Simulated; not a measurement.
Calculated with an electronic-structure code (gas phase, PBE0-D4/def2-TZVP geometries, no zero-point term in ΔE). CCSD(T)/CBS adds triple-zeta CCSD(T) − MP2 to the extrapolated MP2 energy (def2 sets, frozen cores). DFT in def2-TZVPP. B3LYP here is the variant with VWN-RPA as its local correlation; programs differ in this. Each species was taken in one conformer, which may not be the lowest.

Consider the ligand exchange at the Si–C bond: `N[SiH2]CS[SiH3]` + `N[SiH](S)Cl` → `N[SiH2]S[SiH](N)Cl` + `CS[SiH3]`.

(1) Is it downhill or uphill in electronic energy at CCSD(T)/CBS, and by how much? (Estimate.)

(2) What do these levels give: PBE-D4, ωB97X-V, ωB97M-V, B2PLYP, PBE, PBE0, B3LYP, HF/def2-TZVPP, SCS-MP2/def2-TZVPP, HF/def2-QZVPP, MP2/def2-QZVPP, CCSD/CBS(def2)? (Best estimate.)

Largest T1 diagnostic among the species: 0.011.

Results:

(1) The calculation gave: Downhill: ΔE = -0.79 eV.

(2) The program gave: PBE-D4 -0.83, ωB97X-V -0.80, ωB97M-V -0.81, B2PLYP -0.77, PBE -0.78, PBE0 -0.79, B3LYP -0.73, HF/def2-TZVPP -0.74, SCS-MP2/def2-TZVPP -0.79, HF/def2-QZVPP -0.73, MP2/def2-QZVPP -0.82, CCSD/CBS(def2) -0.77 eV.

The D4 term adds −0.09 eV with B3LYP and −0.05 eV with PBE0; it sums over pairs of atoms, weighted by their polarisabilities, and B3LYP, whose exchange is more repulsive, gets the larger term. In def2-TZVPP, CCSD(T) changes the Hartree–Fock value by −0.04 eV (the triples alone add −0.02 eV) and MP2 changes it by −0.08 eV.

Wall times of runs on species here (8 to 14 atoms): PBE0-D4/def2-TZVPP single point (4 runs), 1.2 to 4 s each on 2 to 4 threads, plus one NVIDIA H100 GPU for 2 of the runs; PBE0-D4/def2-TZVP vibrational analysis (2 runs), 39 s to 2 min each on 2 to 4 threads. They ran on AMD EPYC 7R13 or Arm Neoverse V2. The hosts and some GPUs were shared, so the times are rough. The program was a development build.
